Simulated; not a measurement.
Two members of one family (Series GaCl2X), computed with an electronic-structure code in the gas phase. The two geometries come from different levels. Binding counts from free atoms in the multiplicity of their measured ground term, without zero-point energy. The structures are stationary points that may keep the symmetry of their start.

First: GaCl2Me (singlet, charge 0, r2SCAN-D4/def2-SVP geometry).

Cartesian coordinates in Å:
```
Ga 0.437 0.728 -0.388
Cl 1.434 0.611 -2.286
Cl 0.499 2.679 0.505
C -0.456 -0.788 0.431
H -1.475 -0.860 0.022
H -0.519 -0.652 1.520
H 0.081 -1.718 0.195
```

```json
{"level": "PBE-D4/def2-SVP", "HOMO (eV)": "-7.28", "LUMO (eV)": "-1.82", "gap (eV)": "5.46", "binding per atom (eV)": "3.46"}
{"level": "r2SCAN-D4/def2-TZVP", "HOMO (eV)": "-7.80", "LUMO (eV)": "-1.77", "gap (eV)": "6.04", "binding per atom (eV)": "3.44"}
{"level": "PBE0-D4/def2-SVP", "HOMO (eV)": "-8.69", "LUMO (eV)": "-1.07", "gap (eV)": "7.62", "binding per atom (eV)": "3.43"}
{"level": "PBE0-D4/def2-TZVPD", "HOMO (eV)": "-8.83", "LUMO (eV)": "-1.26", "gap (eV)": "7.57", "binding per atom (eV)": "3.42"}
{"level": "CAM-B3LYP-D4/def2-TZVP", "HOMO (eV)": "-10.13", "LUMO (eV)": "-0.31", "gap (eV)": "9.83", "binding per atom (eV)": "3.38"}
```

Second: GaCl2(tBu) (singlet, charge 0, PBE0-D4/def2-SVP geometry).

| atom | x (Å) | y (Å) | z (Å) |
| --- | --- | --- | --- |
| Ga1 | -0.981 | -0.585 | 1.520 |
| Cl2 | -2.960 | -1.426 | 1.438 |
| Cl3 | -0.171 | -0.418 | 3.509 |
| C4 | 0.032 | 0.014 | -0.074 |
| C5 | 0.202 | 1.531 | 0.038 |
| C6 | -0.744 | -0.353 | -1.336 |
| C7 | 1.397 | -0.674 | -0.051 |
| H8 | 0.794 | 1.903 | -0.818 |
| H9 | -0.764 | 2.062 | 0.019 |
| H10 | 0.735 | 1.823 | 0.957 |
| H11 | -1.741 | 0.113 | -1.362 |
| H12 | -0.885 | -1.440 | -1.436 |
| H13 | -0.192 | -0.008 | -2.230 |
| H14 | 1.314 | -1.769 | -0.140 |
| H15 | 1.959 | -0.451 | 0.870 |
| H16 | 2.006 | -0.322 | -0.904 |

Question: Estimate how these quantities change from the first to the second (second minus first).

Answer: 
```json
{"level": "PBE-D4/def2-SVP", "Δ HOMO (eV)": "0.68", "Δ LUMO (eV)": "0.04", "Δ gap (eV)": "-0.64", "Δ binding per atom (eV)": "0.51"}
{"level": "r2SCAN-D4/def2-TZVP", "Δ HOMO (eV)": "0.87", "Δ LUMO (eV)": "0.00", "Δ gap (eV)": "-0.87", "Δ binding per atom (eV)": "0.46"}
{"level": "PBE0-D4/def2-SVP", "Δ HOMO (eV)": "0.90", "Δ LUMO (eV)": "0.04", "Δ gap (eV)": "-0.86", "Δ binding per atom (eV)": "0.50"}
{"level": "PBE0-D4/def2-TZVPD", "Δ HOMO (eV)": "0.97", "Δ LUMO (eV)": "0.04", "Δ gap (eV)": "-0.93", "Δ binding per atom (eV)": "0.48"}
{"level": "CAM-B3LYP-D4/def2-TZVP", "Δ HOMO (eV)": "0.99", "Δ LUMO (eV)": "0.04", "Δ gap (eV)": "-0.95", "Δ binding per atom (eV)": "0.49"}
```

Timing: 20 timed runs behind this (inputs of 7 to 16 atoms) took 0.9 to 38 s of wall time each (median 8.8 s), on 4 threads of Arm Neoverse V2 or Intel Xeon at 2.5 GHz. For example: PBE-D4/def2-SVP single point (3 runs, 7 to 16 atoms), 0.9 to 8 s each; r2SCAN-D4/def2-TZVP single point (5 runs, 7 to 16 atoms), 3.1 to 38 s each; r2SCAN-D4/def2-SVP relaxation (7 atoms), 10 s; CAM-B3LYP-D4/def2-TZVP single point (2 runs, 7 to 16 atoms), 2.9 to 22 s each; PBE0-D4/def2-TZVPD single point (3 runs, 7 to 16 atoms), 4.3 to 30 s each; PBE0-D4/def2-SVP relaxation (16 atoms), 35 s. Launch command of the longest: `dft run in.yaml --threads 4 --pin off --events-out ev --progress --plain --max-ram 4787MiB`. The times give a sense of scale, and aren't a controlled comparison. The hosts were shared with other jobs. The program was a development build.
